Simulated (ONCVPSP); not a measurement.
# Building the ONCV potential for tellurium (Te) (Wu-Cohen, fully relativistic).

Input for ONCVPSP 4.0.1:

```
# ATOM AND REFERENCE CONFIGURATION
# atsym  z   nc   nv     iexc    psfile
  Te 52.00    9    2  -118130      upf
#
#   n    l    f
    1    0    2.00
    2    0    2.00
    2    1    6.00
    3    0    2.00
    3    1    6.00
    3    2   10.00
    4    0    2.00
    4    1    6.00
    4    2   10.00
    5    0    2.00
    5    1    4.00
#
# PSEUDOPOTENTIAL AND OPTIMIZATION
# lmax
    2
#
#   l,   rc,      ep,       ncon, nbas, qcut
    0    1.40    0.00    3    7    3.90
    1    2.05    0.00    4    8    4.50
    2    2.15    0.37    4    9    4.30
#
# LOCAL POTENTIAL
# lloc, lpopt,  rc(5),   dvloc0
    0    5    1.40    0.00
#
# VANDERBILT-KLEINMAN-BYLANDER PROJECTORs
# l, nproj, debl
    0    0    0.40
    1    2    2.50
    2    2    1.10
#
# MODEL CORE CHARGE
# icmod, fcfact, rcfact
    3    5.75    1.65
#
# LOG DERIVATIVE ANALYSIS
# epsh1, epsh2, depsh
   -2.00    5.00    0.02
#
# OUTPUT GRID
# rlmax, drl
    6.00    0.01
#
# TEST CONFIGURATIONS
# ncnf
    4
# nvcnf
#   n    l    f
    2
    5    0    2.00
    5    1    3.00
#
    2
    5    0    2.00
    5    1    2.00
#
    2
    5    0    2.00
    5    1    1.00
#
    2
    5    0    1.00
    5    1    5.00
#
```

Command:

```bash
oncvpspr.x < Te.dat > Te.out
```

The program printed (shortened: citation, most of the input echo, consistency checks and plot data are left out):

```
ONCVPSP  (Optimized Norm-Conservinng Vanderbilt PSeudopotential)
relativistic version 4.0.1

#   n    l    f        energy (Ha)
    1    0    2.00    -1.1613803D+03
    2    0    2.00    -1.7803580D+02
    2    1    6.00    -1.5674564D+02    -1.6683434D+02
    3    0    2.00    -3.5423147D+01
    3    1    6.00    -2.8934407D+01    -3.0814216D+01
    3    2   10.00    -2.0399904D+01    -2.0792998D+01
    4    0    2.00    -6.0287622D+00
    4    1    6.00    -4.0861470D+00    -4.4442639D+00
    4    2   10.00    -1.5046177D+00    -1.5586286D+00
    5    0    2.00    -5.5655565D-01
    5    1    4.00    -2.1014215D-01    -2.3972718D-01

Reference configufation results
  iterations    26
  all-electron total energy (Ha)   -6.79602880D+03

Begin loop to  construct optimized pseudo wave functions
and semi-local pseudopoentials for all angular momenta

Calculating optimized projector #   1

 for l=   0

    Fraction of norm inside rc  0.146688
    Optimizing pswf for qcut=   3.90 a_B^-1,  ecut=   7.62 Ha
    Residual kinetic energy error=  1.37D-02 Ha

    Energy error per electron        Cutoff
         Ha          eV             Ha
         0.01000     0.27211       15.05
         0.00100     0.02721       76.96
         0.00010     0.00272       90.97
         0.00001     0.00027      151.98

   Wellstate for l =  1  n =  7 kap= -2
     eigenvalue =   2.2899
     asymptotic potential =   2.7899
     half-point radius =  4.0212

Calculating optimized projector #   1

 for l=   1

    Fraction of norm inside rc  0.284981
    Optimizing pswf for qcut=   4.49 a_B^-1,  ecut=  10.09 Ha
    Residual kinetic energy error=  4.95D-05 Ha

    Energy error per electron        Cutoff
         Ha          eV             Ha
         0.01000     0.27211        3.97
         0.00100     0.02721        7.38
         0.00010     0.00272        9.45
         0.00001     0.00027       17.16

Calculating optimized projector #   2

 for l=   1

    Fraction of norm inside rc  0.123244
    Optimizing pswf for qcut=   4.49 a_B^-1,  ecut=  10.09 Ha
    Residual kinetic energy error=  7.00D-04 Ha

    Energy error per electron        Cutoff
         Ha          eV             Ha
         0.01000     0.27211        7.28
         0.00100     0.02721        9.68
         0.00010     0.00272       55.35
         0.00001     0.00027       66.50

   Wellstate for l =  1  n =  7 kap=  1
     eigenvalue =   2.2603

Calculating optimized projector #   1

 for l=   1

    Fraction of norm inside rc  0.329461
    Optimizing pswf for qcut=   4.49 a_B^-1,  ecut=  10.09 Ha
    Residual kinetic energy error=  1.15D-04 Ha

    Energy error per electron        Cutoff
         Ha          eV             Ha
         0.01000     0.27211        4.51
         0.00100     0.02721        7.90
         0.00010     0.00272       10.62
         0.00001     0.00027       37.37

Calculating optimized projector #   2

 for l=   1

    Fraction of norm inside rc  0.123857
    Optimizing pswf for qcut=   4.49 a_B^-1,  ecut=  10.09 Ha
    Residual kinetic energy error=  8.38D-04 Ha

    Energy error per electron        Cutoff
         Ha          eV             Ha
         0.01000     0.27211        7.57
         0.00100     0.02721        9.90
         0.00010     0.00272       26.09
         0.00001     0.00027       61.47

   Wellstate for l =  2  n =  5 kap= -3
     eigenvalue =   0.3700
     asymptotic potential =   0.8700
     half-point radius =  3.7604

   Wellstate for l =  2  n =  6 kap= -3
     eigenvalue =   1.4700
     asymptotic potential =   1.9700
     half-point radius =  3.9817

Calculating optimized projector #   1

 for l=   2

    Fraction of norm inside rc  0.200565
    Optimizing pswf for qcut=   4.30 a_B^-1,  ecut=   9.25 Ha
    Residual kinetic energy error=  1.43D-03 Ha

    Energy error per electron        Cutoff
         Ha          eV             Ha
         0.01000     0.27211        2.65
         0.00100     0.02721       12.03
         0.00010     0.00272       61.86
         0.00001     0.00027       76.29

Calculating optimized projector #   2

 for l=   2

    Fraction of norm inside rc  0.248507
    Optimizing pswf for qcut=   4.30 a_B^-1,  ecut=   9.25 Ha
    Residual kinetic energy error=  6.43D-02 Ha

    Energy error per electron        Cutoff
         Ha          eV             Ha
         0.01000     0.27211       17.31
         0.00100     0.02721       76.56
         0.00010     0.00272       88.56
         0.00001     0.00027      124.81

   Wellstate for l =  2  n =  5 kap=  2
     eigenvalue =   0.3700

   Wellstate for l =  2  n =  6 kap=  2
     eigenvalue =   1.4640

Calculating optimized projector #   1

 for l=   2

    Fraction of norm inside rc  0.205595
    Optimizing pswf for qcut=   4.30 a_B^-1,  ecut=   9.25 Ha
    Residual kinetic energy error=  1.14D-03 Ha

    Energy error per electron        Cutoff
         Ha          eV             Ha
         0.01000     0.27211        2.58
         0.00100     0.02721        9.85
         0.00010     0.00272       60.95
         0.00001     0.00027       71.54

Calculating optimized projector #   2

 for l=   2

    Fraction of norm inside rc  0.251692
    Optimizing pswf for qcut=   4.30 a_B^-1,  ecut=   9.25 Ha
    Residual kinetic energy error=  5.65D-02 Ha

    Energy error per electron        Cutoff
         Ha          eV             Ha
         0.01000     0.27211       32.61
         0.00100     0.02721       79.85
         0.00010     0.00272       90.76
         0.00001     0.00027      130.16

Construct Vanderbilt / Kleinmman-Bylander projectors

B matrix Hermiticity error, ll=  1  kap= -2
   1   2   -1.5657D-04

  Orthonormal projector coefficients  8.0533E+00  9.7362E-01

B matrix Hermiticity error, ll=  1  kap=  1
   1   2   -1.6693D-04

  Orthonormal projector coefficients  2.8687E+01  1.1165E+00

B matrix Hermiticity error, ll=  2  kap= -3
   1   2    7.3033D-05

  Orthonormal projector coefficients -1.0145E+01  1.5468E+00

B matrix Hermiticity error, ll=  2  kap=  2
   1   2    7.3876D-05

  Orthonormal projector coefficients -2.6001E+01  2.0298E+00

 Orthonormal scalar projector coefficients, l =  1
  1.4797E+01  1.0538E+00  8.5903E-02  1.5541E-02

 Orthonormal spin-orbit projector coefficients, l =  1
 -1.4032E+01  3.1548E-01 -2.2012E-01  8.5455E-02

 Orthonormal scalar projector coefficients, l =  2
 -1.4980E+01  1.5814E+00 -1.3490E+00  4.2105E-04

 Orthonormal spin-orbit projector coefficients, l =  2
  8.1785E+00 -2.0320E+00  2.0315E-02 -1.7715E-02

Model core correction analysis
  based on d2Exc/dn_idn_j

d2excae - all-electron derivatives

   -1.953511D-02   -1.537256D-02
   -1.537273D-02   -1.568201D-02

d2excps - pseudofunction derivatives with no core correction

   -3.345658D-02   -2.378304D-02
   -2.378494D-02   -2.261166D-02

rms 2nd derivative error    9.789395E-03

rmatch, rhocmatch    1.6222    0.9828

Teter function model core charge with specified parameters

d2excps - pseudofunction derivatives with core correction

   -1.769863D-02   -1.461052D-02
   -1.461016D-02   -1.650630D-02

rms 2nd derivative error    1.141743E-03

Pseudoatom total energy   -8.328244

Diagnostic tests using Vanderbilt-Kleinman-Bylander pseudopotentials
  relativistic with J = L +/- 1/2 projectors

   l  kap   rcore       rmatch      e in        delta e    norm test   slope test

   0  -1   1.4052459   1.4479122  -0.5565557  -0.0000366   0.9999564   1.0001086

   1  -2   2.0607395   2.1233080  -0.2101421  -0.0000013   1.0000319   0.9999698
   1   1   2.0607395   2.1233080  -0.2397272   0.0000031   1.0000396   1.0000350
   1  -2   2.0607395   2.1233080   2.2898578   0.0000040   1.0002696   1.0002696
   1   1   2.0607395   2.1233080   2.2614324   0.0000077   1.0002759   1.0002759

   2  -3   2.1617573   2.2273930   0.3700000   0.0000079   1.0003222   1.0003222
   2   2   2.1617573   2.2273930   0.3639760   0.0000098   1.0001552   1.0001552
run_diag_r: lschvkbbe ERROR   2   2  -3  60  1.47000001E+00  1.27300000E+00
   2  -3   2.1617573   2.2273930   1.4700000  -0.1970000   3.8173134   5.9008925
   2   2   2.1617573   2.2273930   1.4621829   0.0000136   1.0001394   1.0001394

Diagnostic tests using Vanderbilt-Kleinman-Bylander pseudopotentials
  relativistic with scalar and spin-orbit non-local projectors

   l  kap   rcore       rmatch      e in        delta e    norm test   slope test

   0  -1   1.4052459   1.4479122  -0.5565557  -0.0000366   0.9999564   1.0001086

   1  -2   2.0607395   2.1233080  -0.2101421  -0.0000013   1.0000319   0.9999698
   1   1   2.0607395   2.1233080  -0.2397272   0.0000031   1.0000396   1.0000350
   1  -2   2.0607395   2.1233080   2.2898578   0.0000040   1.0002696   1.0002696
   1   1   2.0607395   2.1233080   2.2614324   0.0000077   1.0002759   1.0002759

   2  -3   2.1617573   2.2273930   0.3700000  -0.0000914   1.0003166   1.0003166
   2   2   2.1617573   2.2273930   0.3639760  -0.0000895   1.0001665   1.0001665
run_diag_r: lschvkbbe ERROR   2   2  -3  60  1.47000001E+00  1.27300000E+00
   2  -3   2.1617573   2.2273930   1.4700000  -0.1970000   3.8191488   5.9022840
   2   2   2.1617573   2.2273930   1.4621829  -0.0001080   1.0001466   1.0001466

Ghost test for J = L + 1/2

 Testing for bound ghosts
   n   l    E NL Schr. Eq   E Basis Diag.   E Cutoff

   2   1       -0.210143       -0.203216     70.86

       2                       -0.167234     94.24  WARNING - GHOST(-)

 Testing for highly-localized positive-energy ghosts
       l    <radius>/rc     E Basis Diag.   E Cutoff

Ghost test for J = L - 1/2

 Testing for bound ghosts
   n   l    E NL Schr. Eq   E Basis Diag.   E Cutoff

   2   1       -0.239724       -0.234462     70.86

       2                       -5.294274     94.24  WARNING - GHOST(-)

 Testing for highly-localized positive-energy ghosts
       l    <radius>/rc     E Basis Diag.   E Cutoff

       1        0.695279       77.187343     70.86  WARNING - GHOST(+)

Test configuration 0

   n   l kap    f        eae           eps        diff
   1   0  -1  2.0000-1161.38033302
   2   0  -1  2.0000 -178.03579789
   2   1  -2  4.0000 -156.74564342
   2   1   1  2.0000 -166.83433989
   3   0  -1  2.0000  -35.42314747
   3   1  -2  4.0000  -28.93440662
   3   1   1  2.0000  -30.81421626
   3   2  -3  6.0000  -20.39990375
   3   2   2  4.0000  -20.79299772
   4   0  -1  2.0000   -6.02876225
   4   1  -2  4.0000   -4.08614696
   4   1   1  2.0000   -4.44426393
   4   2  -3  6.0000   -1.50461771
   4   2   2  4.0000   -1.55862858
   5   0  -1  2.0000   -0.55655565   -0.55659221   -3.66E-05
   5   1  -2  2.6667   -0.21014215   -0.21014341   -1.26E-06
   5   1   1  1.3333   -0.23972718   -0.23972413    3.05E-06

    Total energies and differences
      AE_ref= -6.79602880E+03  AE_tst= -6.79602880E+03  dif=  0.00E+00
      PS_ref= -8.32824387E+00  PS_tst= -8.32824387E+00  dif=  1.78E-15
      PSP excitation error= -1.78E-15

Test configuration 1

   n   l kap    f        eae           eps        diff
   1   0  -1  2.0000-1161.71798484
   2   0  -1  2.0000 -178.37179087
   2   1  -2  4.0000 -157.08181704
   2   1   1  2.0000 -167.17058911
   3   0  -1  2.0000  -35.75841354
   3   1  -2  4.0000  -29.26967833
   3   1   1  2.0000  -31.14952515
   3   2  -3  6.0000  -20.73517426
   3   2   2  4.0000  -21.12827905
   4   0  -1  2.0000   -6.36261569
   4   1  -2  4.0000   -4.41978595
   4   1   1  2.0000   -4.77799974
   4   2  -3  6.0000   -1.83720312
   4   2   2  4.0000   -1.89131198
   5   0  -1  2.0000   -0.86421454   -0.86699950   -2.78E-03
   5   1  -2  2.0000   -0.49381992   -0.49668422   -2.86E-03
   5   1   1  1.0000   -0.52844670   -0.53130179   -2.86E-03

    Total energies and differences
      AE_ref= -6.79602880E+03  AE_tst= -6.79566932E+03  dif=  3.59E-01
      PS_ref= -8.32824387E+00  PS_tst= -7.96769362E+00  dif=  3.61E-01
      PSP excitation error= -1.07E-03

Test configuration 2

   n   l kap    f        eae           eps        diff
   1   0  -1  2.0000-1162.10792994
   2   0  -1  2.0000 -178.75855738
   2   1  -2  4.0000 -157.46891421
   2   1   1  2.0000 -167.55782865
   3   0  -1  2.0000  -36.14372541
   3   1  -2  4.0000  -29.65499669
   3   1   1  2.0000  -31.53492074
   3   2  -3  6.0000  -21.12050705
   3   2   2  4.0000  -21.51363423
   4   0  -1  2.0000   -6.74495339
   4   1  -2  4.0000   -4.80163853
   4   1   1  2.0000   -5.16006718
   4   2  -3  6.0000   -2.21698159
   4   2   2  4.0000   -2.27127559
   5   0  -1  2.0000   -1.20649034   -1.21598468   -9.49E-03
   5   1  -2  1.3333   -0.81027560   -0.82064460   -1.04E-02
   5   1   1  0.6667   -0.85026899   -0.86047675   -1.02E-02

    Total energies and differences
      AE_ref= -6.79602880E+03  AE_tst= -6.79500718E+03  dif=  1.02E+00
      PS_ref= -8.32824387E+00  PS_tst= -7.29934784E+00  dif=  1.03E+00
      PSP excitation error= -7.27E-03

Test configuration 3

   n   l kap    f        eae           eps        diff
   1   0  -1  2.0000-1162.54196547
   2   0  -1  2.0000 -179.18769846
   2   1  -2  4.0000 -157.89855398
   2   1   1  2.0000 -167.98768616
   3   0  -1  2.0000  -36.57055745
   3   1  -2  4.0000  -30.08183540
   3   1   1  2.0000  -31.96188386
   3   2  -3  6.0000  -21.54738355
   3   2   2  4.0000  -21.94054678
   4   0  -1  2.0000   -7.16698225
   4   1  -2  4.0000   -5.22286067
   4   1   1  2.0000   -5.58164388
   4   2  -3  6.0000   -2.63498299
   4   2   2  4.0000   -2.68955776
   5   0  -1  2.0000   -1.57449120   -1.59475033   -2.03E-02
   5   1  -2  0.6667   -1.15108610   -1.17371484   -2.26E-02
   5   1   1  0.3333   -1.19680945   -1.21897303   -2.22E-02

    Total energies and differences
      AE_ref= -6.79602880E+03  AE_tst= -6.79401396E+03  dif=  2.01E+00
      PS_ref= -8.32824387E+00  PS_tst= -6.29015991E+00  dif=  2.04E+00
      PSP excitation error= -2.32E-02

Test configuration 4

   n   l kap    f        eae           eps        diff
   1   0  -1  2.0000-1161.43315755
   2   0  -1  2.0000 -178.08754000
   2   1  -2  4.0000 -156.79719808
   2   1   1  2.0000 -166.88588196
   3   0  -1  2.0000  -35.47551973
   3   1  -2  4.0000  -28.98673678
   3   1   1  2.0000  -30.86655332
   3   2  -3  6.0000  -20.45218792
   3   2   2  4.0000  -20.84527776
   4   0  -1  2.0000   -6.08039371
   4   1  -2  4.0000   -4.13733108
   4   1   1  2.0000   -4.49561834
   4   2  -3  6.0000   -1.55376202
   4   2   2  4.0000   -1.60793571
   5   0  -1  1.0000   -0.58423735   -0.58547776   -1.24E-03
   5   1  -2  3.3333   -0.22993444   -0.23000006   -6.56E-05
   5   1   1  1.6667   -0.26099437   -0.26125100   -2.57E-04

    Total energies and differences
      AE_ref= -6.79602880E+03  AE_tst= -6.79568851E+03  dif=  3.40E-01
      PS_ref= -8.32824387E+00  PS_tst= -7.98739027E+00  dif=  3.41E-01
      PSP excitation error= -5.64E-04
```

Note: ghosts flagged at negative energy: d5/2 at -4.6 eV, d3/2 at -144.1 eV; GHOST(+) flags only above 600 eV. A true bound ghost makes a file unfit for plane-wave use.

The run took about 7.9 s on one core of a shared server CPU.
